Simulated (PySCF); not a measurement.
PySCF input file for C₄H₁₁NSi, SMILES C/C(=C/[SiH3])CN, PBE/def2-TZVP. Coordinates come from a B3LYP-D3(BJ)/def2-SVP optimisation. The structure was generated by enumeration; whether it is a known compound was not checked. Other conformers were not sampled.

```python
import numpy as np
from pyscf import gto, scf, dft, lo
from pyscf.data import radii
from pyscf.prop.polarizability import rks as pol

mol = gto.M(
    atom='''
    C    -0.79184588   -2.28644848    0.85525568
    C    -0.37629806   -0.91853094    0.38592308
    C     0.77372738   -0.67423510   -0.26835477
    Si    1.47720324    0.98932366   -0.80366090
    C    -1.34297555    0.19370238    0.73899591
    N    -1.10443780    1.38264858   -0.06297888
    H    -0.02629425   -3.04426068    0.63809862
    H    -1.73755180   -2.59859681    0.37711048
    H    -0.98055317   -2.28841691    1.94405404
    H     1.41733405   -1.54245139   -0.46152822
    H     1.62947404    1.99955455    0.28328299
    H     2.88539002    0.65762707   -1.22423215
    H     0.86091012    1.59867927   -2.01959967
    H    -2.38193721   -0.19164192    0.67091737
    H    -1.19723451    0.45109155    1.80452739
    H    -1.44428849    2.23105055    0.38485799
    H    -1.55067685    1.31136606   -0.97630354
    ''',
    basis='def2-TZVP',
    charge=0,
    spin=0,
    max_memory=1600,
    verbose=4,
)
mf = dft.RKS(mol, xc='pbe').density_fit(auxbasis='def2-universal-jkfit')
mf.grids.level = 3
mf.conv_tol = 1e-10
mf.max_cycle = 100
mf.kernel()
mf.analyze()

dm = mf.make_rdm1()
dma, dmb = (dm[0], dm[1]) if dm.ndim == 3 else (dm / 2, dm / 2)
S, Zs, sl = mol.intor('int1e_ovlp'), mol.atom_charges(), mol.aoslice_by_atom()[:, 2:]
def atom_sum(d, blocks=sl):
    return np.array([d[p0:p1].sum() for p0, p1 in blocks])
pop = {'Mulliken': (atom_sum(np.diag(dma @ S)), atom_sum(np.diag(dmb @ S)))}
for name, c in (('lowdin', lo.orth_ao(mol, 'lowdin', pre_orth_ao=None)), ('meta_lowdin', lo.orth_ao(mol, 'meta_lowdin'))):
    c = S @ c
    pop[name] = (atom_sum(np.diag(c.T @ dma @ c)), atom_sum(np.diag(c.T @ dmb @ c)))
orbo = mf.mo_coeff[:, mf.mo_occ > 0]
c = S @ lo.vec_lowdin(lo.iao.iao(mol, orbo), S)
ref = lo.iao.reference_mol(mol).aoslice_by_atom()[:, 2:]
pop['IAO'] = (atom_sum(np.diag(c.T @ dma @ c), ref), atom_sum(np.diag(c.T @ dmb @ c), ref))
for name, (a, b) in pop.items():
    print(name, 'charges', (Zs - a - b).round(4), 'spin', (a - b).round(4))
PS, RS = (dma + dmb) @ S, (dma - dmb) @ S
mayer = np.array([[(PS[a:b, c:d] * PS[c:d, a:b].T + RS[a:b, c:d] * RS[c:d, a:b].T).sum() for c, d in sl] for a, b in sl])
c = S @ lo.orth_ao(mol, 'lowdin', pre_orth_ao=None)
wa, wb = c.T @ dma @ c, c.T @ dmb @ c
wiberg = np.array([[2 * (wa[a:b, e:f]**2 + wb[a:b, e:f]**2).sum() for e, f in sl] for a, b in sl])
for i in range(mol.natm):
    for j in range(i):
        if max(mayer[i, j], wiberg[i, j]) > 0.1:
            print(f'bond order {mol.atom_symbol(j)}{j + 1}-{mol.atom_symbol(i)}{i + 1}: Mayer {mayer[i, j]:.3f}, Wiberg (Lowdin) {wiberg[i, j]:.3f}')
# multipoles about the centre of nuclear charge
Zn = np.array([gto.charge(mol.atom_pure_symbol(i)) for i in range(mol.natm)])
O = Zn @ mol.atom_coords() / Zn.sum()
R = mol.atom_coords() - O
with mol.with_common_orig(O):
    r, rr = mol.intor('int1e_r'), mol.intor('int1e_rr').reshape(3, 3, mol.nao, mol.nao)
dip = (Zs @ R - np.einsum('xij,ij->x', r, dma + dmb)) * 2.541746473
q2 = np.einsum('a,ax,ay->xy', Zs, R, R) - np.einsum('xyij,ij->xy', rr, dma + dmb)
quad = (1.5 * q2 - 0.5 * np.trace(q2) * np.eye(3)) * 1.3450342
print('dipole / D', dip.round(4), 'traceless quadrupole (Buckingham) / D A', quad.round(4))
# charges fitted to the electrostatic potential on shells of 1.4 to 2.0 van der Waals radii
rv = radii.VDW[Zn]
leb = dft.LebedevGrid.MakeAngularGrid(50)[:, :3]
pts = np.vstack([p for s in (1.4, 1.6, 1.8, 2.0) for i in range(mol.natm) for p in [mol.atom_coord(i) + s * rv[i] * leb]
                 for p in [p[(np.linalg.norm(p[:, None] - mol.atom_coords(), axis=2) >= s * rv - 1e-6).all(1)]]])
A = 1 / np.linalg.norm(pts[:, None] - mol.atom_coords(), axis=2)
V = A @ Zs - np.hstack([np.einsum('gij,ij->g', mol.intor('int1e_grids', grids=p), dma + dmb) for p in np.array_split(pts, 40)])
n = mol.natm
esp = np.linalg.solve(np.block([[A.T @ A, np.ones((n, 1))], [np.ones((1, n)), np.zeros((1, 1))]]), np.r_[A.T @ V, mol.charge])[:n]
print('ESP charges', esp.round(4))
p = pol.Polarizability(mf)
p.max_cycle_cphf = 60
try:
    alpha = p.polarizability()
except RuntimeError as err:
    print('polarisability failed:', err)
```

Log of the run:

```
PySCF version 2.14.0

[INPUT] verbose = 4
[INPUT] num. atoms = 17
[INPUT] num. electrons = 56
[INPUT] charge = 0
[INPUT] spin (= nelec alpha-beta = 2S) = 0
[INPUT] symmetry False subgroup None
[INPUT] Mole.unit = angstrom
[INPUT] Symbol           X                Y                Z      unit          X                Y                Z       unit  Magmom
[INPUT]  1 C     -0.791845880000  -2.286448480000   0.855255680000 AA   -1.496371846065  -4.320761425128   1.616199001679 Bohr   0.0
[INPUT]  2 C     -0.376298060000  -0.918530940000   0.385923080000 AA   -0.711100274605  -1.735771913539   0.729288926349 Bohr   0.0
[INPUT]  3 C      0.773727380000  -0.674235100000  -0.268354770000 AA    1.462132843277  -1.274119682569  -0.507117019521 Bohr   0.0
[INPUT]  4 Si     1.477203240000   0.989323660000  -0.803660900000 AA    2.791509553920   1.869550765952  -1.518698998021 Bohr   0.0
[INPUT]  5 C     -1.342975550000   0.193702380000   0.738995910000 AA   -2.537855981487   0.366044447876   1.396499877074 Bohr   0.0
[INPUT]  6 N     -1.104437800000   1.382648580000  -0.062978880000 AA   -2.087084963617   2.612827142719  -0.119012834832 Bohr   0.0
[INPUT]  7 H     -0.026294250000  -3.044260680000   0.638098620000 AA   -0.049688931151  -5.752818936982   1.205831632263 Bohr   0.0
[INPUT]  8 H     -1.737551800000  -2.598596810000   0.377110480000 AA   -3.283497029245  -4.910636279068   0.712635525903 Bohr   0.0
[INPUT]  9 H     -0.980553170000  -2.288416910000   1.944054040000 AA   -1.852976941874  -4.324481218723   3.673729706954 Bohr   0.0
[INPUT] 10 H      1.417334050000  -1.542451390000  -0.461528220000 AA    2.678373181521  -2.914810687555  -0.872161934558 Bohr   0.0
[INPUT] 11 H      1.629474040000   1.999554550000   0.283282990000 AA    3.079259662689   3.778610470628   0.535327266848 Bohr   0.0
[INPUT] 12 H      2.885390020000   0.657627070000  -1.224232150000 AA    5.452596900353   1.242735054400  -2.313463476387 Bohr   0.0
[...]
pop of  0 C 4f+1          0.00016
pop of  0 C 4f+2          0.00006
pop of  0 C 4f+3          0.00039
pop of  1 C 1s            1.99986
pop of  1 C 2s            0.97397
pop of  1 C 3s            0.00300
pop of  1 C 4s            0.00026
pop of  1 C 5s            0.00008
pop of  1 C 2px           1.00999
pop of  1 C 2py           0.97914
pop of  1 C 2pz           0.96625
pop of  1 C 3px           0.00317
pop of  1 C 3py           0.00268
pop of  1 C 3pz           0.00340
pop of  1 C 4px           0.00065
pop of  1 C 4py           0.00034
pop of  1 C 4pz           0.00048
pop of  1 C 3dxy          0.00068
pop of  1 C 3dyz          0.00052
pop of  1 C 3dz^2         0.00130
pop of  1 C 3dxz          0.00120
pop of  1 C 3dx2-y2       0.00067
pop of  1 C 4dxy          0.00039
pop of  1 C 4dyz          0.00027
pop of  1 C 4dz^2         0.00014
pop of  1 C 4dxz          0.00017
pop of  1 C 4dx2-y2       0.00040
pop of  1 C 4f-3          0.00022
pop of  1 C 4f-2          0.00026
pop of  1 C 4f-1          0.00013
pop of  1 C 4f+0          0.00037
pop of  1 C 4f+1          0.00019
pop of  1 C 4f+2          0.00046
pop of  1 C 4f+3          0.00037
pop of  2 C 1s            1.99985
pop of  2 C 2s            1.06800
pop of  2 C 3s            0.00252
pop of  2 C 4s            0.00145
pop of  2 C 5s            0.00016
pop of  2 C 2px           1.06633
pop of  2 C 2py           1.15619
pop of  2 C 2pz           1.06200
pop of  2 C 3px           0.00344
pop of  2 C 3py           0.00208
pop of  2 C 3pz           0.00474
pop of  2 C 4px           0.00110
pop of  2 C 4py           0.00048
pop of  2 C 4pz           0.00068
pop of  2 C 3dxy          0.00060
pop of  2 C 3dyz          0.00025
pop of  2 C 3dz^2         0.00114
pop of  2 C 3dxz          0.00140
pop of  2 C 3dx2-y2       0.00103
pop of  2 C 4dxy          0.00065
pop of  2 C 4dyz          0.00019
pop of  2 C 4dz^2         0.00029
pop of  2 C 4dxz          0.00013
pop of  2 C 4dx2-y2       0.00023
pop of  2 C 4f-3          0.00013
pop of  2 C 4f-2          0.00031
pop of  2 C 4f-1          0.00022
pop of  2 C 4f+0          0.00038
pop of  2 C 4f+1          0.00025
pop of  2 C 4f+2          0.00040
pop of  2 C 4f+3          0.00065
pop of  3 Si 1s           1.99998
pop of  3 Si 2s           1.99956
pop of  3 Si 3s           1.08040
pop of  3 Si 4s           0.00351
pop of  3 Si 5s           0.00028
pop of  3 Si 2px          1.99979
pop of  3 Si 2py          1.99979
pop of  3 Si 2pz          1.99979
pop of  3 Si 3px          0.83239
pop of  3 Si 3py          0.76270
pop of  3 Si 3pz          0.85305
pop of  3 Si 4px          0.00551
pop of  3 Si 4py          0.00720
pop of  3 Si 4pz          0.00679
pop of  3 Si 5px          0.00122
pop of  3 Si 5py          0.00097
pop of  3 Si 5pz          0.00063
pop of  3 Si 6px          0.00010
pop of  3 Si 6py          0.00012
pop of  3 Si 6pz          0.00009
pop of  3 Si 3dxy         0.00497
pop of  3 Si 3dyz         0.00732
pop of  3 Si 3dz^2        0.00483
pop of  3 Si 3dxz         0.00465
pop of  3 Si 3dx2-y2      0.00634
pop of  3 Si 4dxy         0.00080
pop of  3 Si 4dyz         0.00199
pop of  3 Si 4dz^2        0.00088
pop of  3 Si 4dxz         0.00115
pop of  3 Si 4dx2-y2      0.00249
pop of  3 Si 4f-3         0.00044
pop of  3 Si 4f-2         0.00037
pop of  3 Si 4f-1         0.00060
pop of  3 Si 4f+0         0.00023
pop of  3 Si 4f+1         0.00022
pop of  3 Si 4f+2         0.00043
pop of  3 Si 4f+3         0.00045
pop of  4 C 1s            1.99985
pop of  4 C 2s            1.00595
pop of  4 C 3s            0.00234
pop of  4 C 4s            0.00050
pop of  4 C 5s            0.00003
pop of  4 C 2px           1.08799
pop of  4 C 2py           0.94852
pop of  4 C 2pz           1.05678
pop of  4 C 3px           0.00332
pop of  4 C 3py           0.00299
pop of  4 C 3pz           0.00233
pop of  4 C 4px           0.00043
pop of  4 C 4py           0.00052
pop of  4 C 4pz           0.00041
pop of  4 C 3dxy          0.00277
pop of  4 C 3dyz          0.00107
pop of  4 C 3dz^2         0.00119
pop of  4 C 3dxz          0.00145
pop of  4 C 3dx2-y2       0.00091
pop of  4 C 4dxy          0.00014
pop of  4 C 4dyz          0.00016
pop of  4 C 4dz^2         0.00022
pop of  4 C 4dxz          0.00013
pop of  4 C 4dx2-y2       0.00036
pop of  4 C 4f-3          0.00046
pop of  4 C 4f-2          0.00003
pop of  4 C 4f-1          0.00033
pop of  4 C 4f+0          0.00049
pop of  4 C 4f+1          0.00014
pop of  4 C 4f+2          0.00008
pop of  4 C 4f+3          0.00028
pop of  5 N 1s            1.99989
pop of  5 N 2s            1.34002
pop of  5 N 3s            0.00412
pop of  5 N 4s            0.00086
pop of  5 N 5s            0.00008
pop of  5 N 2px           1.68690
pop of  5 N 2py           1.17506
pop of  5 N 2pz           1.21023
pop of  5 N 3px           0.01740
pop of  5 N 3py           0.00242
pop of  5 N 3pz           0.00205
pop of  5 N 4px           0.00088
pop of  5 N 4py           0.00034
pop of  5 N 4pz           0.00023
pop of  5 N 3dxy          0.00176
pop of  5 N 3dyz          0.00093
pop of  5 N 3dz^2         0.00079
pop of  5 N 3dxz          0.00223
pop of  5 N 3dx2-y2       0.00185
pop of  5 N 4dxy          0.00007
pop of  5 N 4dyz          0.00008
pop of  5 N 4dz^2         0.00015
pop of  5 N 4dxz          0.00007
pop of  5 N 4dx2-y2       0.00019
pop of  5 N 4f-3          0.00012
pop of  5 N 4f-2          0.00004
pop of  5 N 4f-1          0.00002
pop of  5 N 4f+0          0.00031
pop of  5 N 4f+1          0.00030
pop of  5 N 4f+2          0.00043
pop of  5 N 4f+3          0.00026
pop of  6 H 1s            0.86921
pop of  6 H 2s            0.00374
pop of  6 H 3s            0.00243
pop of  6 H 2px           0.00028
pop of  6 H 2py           0.00033
pop of  6 H 2pz           0.00006
pop of  7 H 1s            0.87157
pop of  7 H 2s            0.00364
pop of  7 H 3s            0.00243
pop of  7 H 2px           0.00043
pop of  7 H 2py           0.00014
pop of  7 H 2pz           0.00018
pop of  8 H 1s            0.87200
pop of  8 H 2s            0.00363
pop of  8 H 3s            0.00243
pop of  8 H 2px           0.00009
pop of  8 H 2py           0.00008
pop of  8 H 2pz           0.00058
pop of  9 H 1s            0.87292
pop of  9 H 2s            0.00383
pop of  9 H 3s            0.00244
pop of  9 H 2px           0.00033
pop of  9 H 2py           0.00038
pop of  9 H 2pz           0.00026
pop of  10 H 1s           1.08553
pop of  10 H 2s           0.00241
pop of  10 H 3s           0.00080
pop of  10 H 2px          0.00010
pop of  10 H 2py          0.00141
pop of  10 H 2pz          0.00177
pop of  11 H 1s           1.11888
pop of  11 H 2s           0.00280
pop of  11 H 3s           0.00153
pop of  11 H 2px          0.00280
pop of  11 H 2py          0.00018
pop of  11 H 2pz          0.00026
pop of  12 H 1s           1.09038
pop of  12 H 2s           0.00228
pop of  12 H 3s           0.00083
pop of  12 H 2px          0.00068
pop of  12 H 2py          0.00052
pop of  12 H 2pz          0.00200
pop of  13 H 1s           0.89705
pop of  13 H 2s           0.00350
pop of  13 H 3s           0.00262
pop of  13 H 2px          0.00067
pop of  13 H 2py          0.00023
pop of  13 H 2pz          0.00021
pop of  14 H 1s           0.86894
pop of  14 H 2s           0.00399
pop of  14 H 3s           0.00266
pop of  14 H 2px          0.00017
pop of  14 H 2py          0.00014
pop of  14 H 2pz          0.00061
pop of  15 H 1s           0.76160
pop of  15 H 2s           0.00485
pop of  15 H 3s           0.00403
pop of  15 H 2px          0.00176
pop of  15 H 2py          0.00065
pop of  15 H 2pz          0.00024
pop of  16 H 1s           0.76152
pop of  16 H 2s           0.00450
pop of  16 H 3s           0.00405
pop of  16 H 2px          0.00163
pop of  16 H 2py          0.00014
pop of  16 H 2pz          0.00076
 [note: PySCF takes these on meta-Lowdin orbitals]
 ** Mulliken atomic charges  **
charge of    0C =     -0.35243
charge of    1C =      0.04903
charge of    2C =     -0.37726
charge of    3Si =      0.40799
charge of    4C =     -0.12219
charge of    5N =     -0.45009
charge of    6H =      0.12397
charge of    7H =      0.12161
charge of    8H =      0.12119
charge of    9H =      0.11984
charge of   10H =     -0.09202
charge of   11H =     -0.12645
charge of   12H =     -0.09668
charge of   13H =      0.09572
charge of   14H =      0.12349
charge of   15H =      0.22687
charge of   16H =      0.22741
Dipole moment(X, Y, Z, Debye): -3.30678, -0.38536,  1.13782
Mulliken charges [-0.3673 -0.0055 -0.1837  0.1718 -0.1012 -0.4651  0.1237  0.1229  0.1212
  0.0993 -0.049  -0.0746 -0.0581  0.1073  0.1113  0.2237  0.2232] spin [0. 0. 0. 0. 0. 0. 0. 0. 0. 0. 0. 0. 0. 0. 0. 0. 0.]
lowdin charges [-0.2732 -0.2278 -0.2807  0.1582 -0.3045 -0.0781  0.1306  0.1318  0.1332
  0.1442 -0.0373 -0.045  -0.0404  0.1287  0.1463  0.1542  0.1599] spin [0. 0. 0. 0. 0. 0. 0. 0. 0. 0. 0. 0. 0. 0. 0. 0. 0.]
meta_lowdin charges [-0.3524  0.049  -0.3773  0.408  -0.1222 -0.4501  0.124   0.1216  0.1212
  0.1198 -0.092  -0.1264 -0.0967  0.0957  0.1235  0.2269  0.2274] spin [0. 0. 0. 0. 0. 0. 0. 0. 0. 0. 0. 0. 0. 0. 0. 0. 0.]
IAO charges [-0.4354  0.0413 -0.4512  0.5472 -0.1679 -0.5317  0.153   0.1498  0.1495
  0.148  -0.1201 -0.1531 -0.1251  0.1222  0.1531  0.2602  0.2601] spin [0. 0. 0. 0. 0. 0. 0. 0. 0. 0. 0. 0. 0. 0. 0. 0. 0.]
bond order C1-C2: Mayer 0.985, Wiberg (Lowdin) 1.241
bond order C1-C3: Mayer 0.024, Wiberg (Lowdin) 0.220
bond order C2-C3: Mayer 1.892, Wiberg (Lowdin) 1.942
bond order C2-Si4: Mayer 0.092, Wiberg (Lowdin) 0.234
bond order C3-Si4: Mayer 0.998, Wiberg (Lowdin) 1.151
bond order C1-C5: Mayer -0.003, Wiberg (Lowdin) 0.153
bond order C2-C5: Mayer 0.970, Wiberg (Lowdin) 1.162
bond order C3-C5: Mayer -0.017, Wiberg (Lowdin) 0.211
bond order C2-N6: Mayer -0.035, Wiberg (Lowdin) 0.126
bond order Si4-N6: Mayer 0.139, Wiberg (Lowdin) 0.257
bond order C5-N6: Mayer 1.063, Wiberg (Lowdin) 1.419
bond order C1-H7: Mayer 0.968, Wiberg (Lowdin) 0.892
bond order C1-H8: Mayer 0.951, Wiberg (Lowdin) 0.885
bond order C1-H9: Mayer 0.953, Wiberg (Lowdin) 0.883
bond order C2-H10: Mayer 0.002, Wiberg (Lowdin) 0.119
bond order C3-H10: Mayer 0.927, Wiberg (Lowdin) 0.822
bond order Si4-H11: Mayer 0.937, Wiberg (Lowdin) 0.946
bond order Si4-H12: Mayer 0.925, Wiberg (Lowdin) 0.936
bond order Si4-H13: Mayer 0.928, Wiberg (Lowdin) 0.944
bond order C5-H14: Mayer 0.964, Wiberg (Lowdin) 0.852
bond order C5-H15: Mayer 0.924, Wiberg (Lowdin) 0.842
bond order N6-H16: Mayer 0.925, Wiberg (Lowdin) 0.946
bond order N6-H17: Mayer 0.924, Wiberg (Lowdin) 0.938
dipole / D [-3.3068 -0.3854  1.1378] traceless quadrupole (Buckingham) / D A [[-1.9312 -6.4579  1.8297]
 [-6.4579  3.028   0.9642]
 [ 1.8297  0.9642 -1.0968]]
ESP charges [-0.817   0.395  -0.3624  0.1383  0.0084 -0.5365  0.2162  0.2112  0.1963
  0.1492 -0.0579 -0.097  -0.065   0.0193  0.0796  0.2575  0.2648]
Isotropic polarizability 89.9823527135
Polarizability anisotropy 18.5606050088
```

Self-consistency was reached. The polarizability values are in bohr³. The anisotropy that PySCF prints is formed from the diagonal elements only, so it depends on the molecule's orientation. Here the off-diagonal elements are large (xy 7.8, xz −16.2, yz −9.4 bohr³), and the true, rotationally invariant anisotropy is much larger than the printed value.
